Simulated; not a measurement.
A series at Si: from tetramethylsilane, ligands are replaced one by one, each step taking up NH₃ and setting free CH₄; n counts the steps. PBE0-D4/def2-TZVP geometries. Each molecule was computed in one conformer, which needn't be the lowest.

CBS adds triple-zeta CCSD(T) − MP2 to the MP2 limit, frozen cores; atoms without spin–orbit coupling. 

| n | molecule | atomization energy, CCSD(T)/CBS (kJ/mol) |
| --- | --- | --- |
| 0 | `C[Si](C)(C)C` | 6456.7 |
| 1 | `C[Si](C)(C)N` | 6004.6 |
| 2 | `C[Si](C)(N)N` | 5563.1 |
| 3 | `C[Si](N)(N)N` | ? |
| 4 | `N[Si](N)(N)N` | 4680.0 |

By hand: fit a straight line y = ȳ + b (n − n̄) to the 4 given rows and predict n = 3.

n̄ = 1.750, ȳ = 5676.10; Σ(n − n̄)(y − ȳ) = -3881.90, Σ(n − n̄)² = 8.750, so b = -443.65 kJ/mol a step. Prediction: 5676.10 + (-443.65) × (1.250) = 5121.5 kJ/mol.

By hand: compare with the computed value, 5124.4 kJ/mol, and give the steps along the whole series.

The line misses by 2.9 kJ/mol (computed minus predicted). Steps: -452.1, -441.5, -438.7, -444.4 kJ/mol.

The steps differ by up to 13.4 kJ/mol, small against a whole step but well beyond the method's doubt, so the ligands' effects don't simply add. The miss is 0.2 % of the series' range. The energies themselves are unsure by some kJ/mol a bond, though much of that is common to the series.

Wall times of runs on species here (13 to 17 atoms): PBE0-D4/def2-TZVP relaxation (5 runs), 14 to 29 s each on 2 to 8 threads, plus one NVIDIA H100 GPU for one of the runs; PBE0-D4/def2-TZVP vibrational analysis (4 runs), 2.2 to 3.1 min each on 4 to 8 threads. They ran on various AMD EPYC, Arm Neoverse and Intel Xeon processors. The hosts and some GPUs were shared, so the times are rough. The program was a development build.
